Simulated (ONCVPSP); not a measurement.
## What the settings do to the ONCV potential of Cm (Z = 96)

Base potential:

```json
{"Element": "curium", "Generator": "ONCVPSP 4.0.1", "Type": "optimised norm-conserving Vanderbilt (ONCV)", "Functional": "PBEsol", "Relativity": "scalar-relativistic", "Frozen core": "[Xe] 4f14 5d10 6s2", "Valence charge": "16", "Reference configuration": "5f7 6p6 6d1 7s2", "Partial waves": "7s: rc 3.45 bohr, ncon 5, nbas 9, qcut 1.5 1/bohr, 2 projectors, debl 3.2 Ha; 6p: rc 1.60 bohr, ncon 5, nbas 9, qcut 5.5 1/bohr, 2 projectors, debl 3.4 Ha; 6d: rc 3.95 bohr, ncon 4, nbas 7, qcut 3.3 1/bohr, 2 projectors, debl 3.1 Ha; 5f: rc 1.60 bohr, ncon 5, nbas 10, qcut 12.8 1/bohr, 2 projectors, debl 0.3 Ha", "Local potential": "polynomial inside 1.40 bohr (lpopt 5, dvloc0 4 Ha)", "Core correction": "Teter function, fcfact 5, rcfact 1.15"}
```

Cutoffs, loose and tight: the cutoffs (Ha) at which the residual kinetic energy of the hardest occupied pseudo-wave falls to 1 and 0.1 mHa per electron. They do not see the model core or the augmentation charge, which bear on the density cutoff. Test errors are all-electron minus pseudo excitation energies from the reference, over the configurations 5f7 6p6 6d1 7s1; 5f7 6p6 6d1 7s0; 5f7 6p6 6d0 7s0; 5f7 6p6 6d1.5 7s1.5. A dash means not determined; rows that change the core or the reference have their own tests. The largest error is taken over the tests solved by every variant that gives reliable tests at all: 5f7 6p6 6d1 7s0; 5f7 6p6 6d1 7s1; 5f7 6p6 6d1.5 7s1.5.

A true bound ghost makes a file unfit for plane-wave use even where its test errors are small: the radial tests pick states by their node count and pass the ghost by.

| change | outcome | cutoff, loose | cutoff, tight | bound ghosts | GHOST(+) flags above zero | largest test error (meV) |
| --- | --- | --- | --- | --- | --- | --- |
| base | generated | 56 Ha | 63 Ha | s | s, p, d | -32 |
| d: nproj 1 | generated | 56 Ha | 63 Ha | s | s, p | -36 |
| core correction Teter function, fcfact 1.75, rcfact 1.65 | generated | 56 Ha | 63 Ha | s | s, p, d | -34 |
| local potential polynomial inside 1.40 bohr (lpopt 5, dvloc0 -0.5 Ha) | generated | 56 Ha | 63 Ha | s | s, p, d | -30 |
| core correction Teter function, fcfact 5.2, rcfact 1.15 | generated | 56 Ha | 63 Ha | s | s, p, d | -32 |
| local potential polynomial inside 1.55 bohr (lpopt 5, dvloc0 0 Ha) | generated | 56 Ha | 63 Ha | s | s, d | -32 |

**Question.** What comes out with this change to the base: p: qcut 4.1?

**Answer.** outcome: generated; cutoff, loose: 77 Ha; cutoff, tight: 96 Ha; bound ghosts: s; GHOST(+) flags above zero: s, p, d; largest test error (meV): -32.

Time and hardware: 7 timed runs behind this needed 8.4 to 9.8 s of wall time each (median 9.2 s), on one thread (processor not recorded).
